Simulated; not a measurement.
Reactions of CH₄BBrO (`CB(O)Br`).

Computed with an electronic-structure code on PBE0-D4/def2-TZVP structures; ΔE is electronic, products minus reactants. CCSD(T)/CBS adds triple-zeta CCSD(T) − MP2 to the extrapolated MP2 energy (def2 sets, frozen cores). This one scheme is used for every species. Functionals use def2-TZVPP. For Br, Se outer-core shells are correlated without core-valence functions, which leaves a few kJ/mol of doubt a bond. Scalar relativity is left out up to krypton. One conformer a species, not always the lowest.

| reaction | CCSD(T)/CBS(def2) (kJ/mol) |
| --- | --- |
| `CB(O)Br` + CH₃OH → `COB(C)O` + HBr | -43 |
| `CB(O)Br` + H₂S → `CB(S)Br` + H₂O | 58 |
| `CB(O)Br` → `OBCBr` | 148 |
| `CB(O)Br` + `C[O][Zn][NH2]` → `COB(O)Br` + `[CH3][Zn][NH2]` | -73 |
| `CB(O)Br` + `CF` → `CB(Br)CF` + H₂O | 134 |
| `CB(O)Br` + `N#CCF` → `CB(Br)CF` + `N#CO` | ? |
| `CB(O)Br` + `CO[SiH](S)Cl` → `COB(C)Br` + `O[SiH](S)Cl` | ? |
| `CB(O)Br` + `O[CH2][Zn][F]` → `CB(O)CO` + `[F][Zn][Br]` | -78 |
| `CB(O)Br` + `O[SiH3]` → `OB(Br)O[SiH3]` + CH₄ | ? |
| `CB(O)Br` + `C=[Se]` → `CB(O)C=[Se]` + HBr | 60 |

**Question.** Fill in the missing values. (Estimate.)

**Answer.** The calculation gave: `CB(O)Br` + `N#CCF` → `CB(Br)CF` + `N#CO`: +200.1 kJ/mol; `CB(O)Br` + `CO[SiH](S)Cl` → `COB(C)Br` + `O[SiH](S)Cl`: -5.0 kJ/mol; `CB(O)Br` + `O[SiH3]` → `OB(Br)O[SiH3]` + CH₄: -121.9 kJ/mol.

Largest T1 diagnostic: 0.016, for `C[O][Zn][NH2]`.

Wall-clock times of runs on species here (2 to 12 atoms): PBE0-D4/def2-TZVPP single point (26 runs), 0.2 to 6.5 s each on 2 to 4 threads; PBE0-D4/def2-TZVP vibrational analysis (23 runs), 0.8 s to 5.1 min each on 2 to 4 threads, plus one NVIDIA H100 GPU for 3 of the runs. They ran on various AMD EPYC and Arm Neoverse processors (where recorded). Some hosts and some GPUs were shared, so the times are rough. The program was a development build.
